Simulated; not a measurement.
Start from `O[Si]1(Cl)CN1` and change one atom or group to get `[SiH3][Si]1(Cl)CN1`.

PBE0-D4/def2-TZVP geometries, multiplicity 1. Each molecule was computed in one conformer, which needn't be the lowest.

```json
{"property": "HOMO energy (ωB97M-V/def2-TZVPP) / eV", "`O[Si]1(Cl)CN1`": "-9.40"}
{"property": "size of the dipole moment (B3LYP/def2-TZVPP) / D", "`O[Si]1(Cl)CN1`": "0.83"}
{"property": "LUMO energy (PBE0/def2-TZVPP) / eV", "`O[Si]1(Cl)CN1`": "0.25"}
{"property": "HOMO–LUMO gap (PBE0/def2-TZVPP) / eV", "`O[Si]1(Cl)CN1`": "7.34"}
{"property": "LUMO energy (PBE/def2-TZVPP) / eV", "`O[Si]1(Cl)CN1`": "-0.71"}
{"property": "size of the dipole moment (PBE/def2-TZVPP) / D", "`O[Si]1(Cl)CN1`": "0.70"}
```

What does the change do to each property? (Estimate.)

The program gave:
| property | `[SiH3][Si]1(Cl)CN1` | shift |
| --- | --- | --- |
| HOMO energy (ωB97M-V/def2-TZVPP) / eV | -9.11 | 0.29 |
| size of the dipole moment (B3LYP/def2-TZVPP) / D | 0.40 | -0.43 |
| LUMO energy (PBE0/def2-TZVPP) / eV | -0.60 | -0.85 |
| HOMO–LUMO gap (PBE0/def2-TZVPP) / eV | 6.31 | -1.03 |
| LUMO energy (PBE/def2-TZVPP) / eV | -1.40 | -0.69 |
| size of the dipole moment (PBE/def2-TZVPP) / D | 0.44 | -0.26 |

With PBE0 the HOMO rises by 0.19 eV and the LUMO falls by 0.85 eV, so the gap narrows by about 1.04 eV. PBE moves the HOMO by 0.09 eV and ωB97M-V by 0.29 eV. Dipoles are sizes alone; their direction can turn.

B3LYP here is the variant with VWN-RPA as its local correlation; programs differ in this.

Positive LUMOs are unbound, so they and the gaps depend on the basis.

Wall-clock times of runs on species here (9 to 11 atoms): PBE0-D4/def2-TZVPP single point (2 runs), 2.2 to 2.9 s each; wB97M-V/def2-TZVPP single point (2 runs), 8 to 8.5 s each; PBE0-D4/def2-TZVP relaxation (2 runs), 26 to 34 s each. They ran on 4 threads of Arm Neoverse V2 or Intel Xeon Platinum 8488C. The hosts were shared, and the program was a development build.
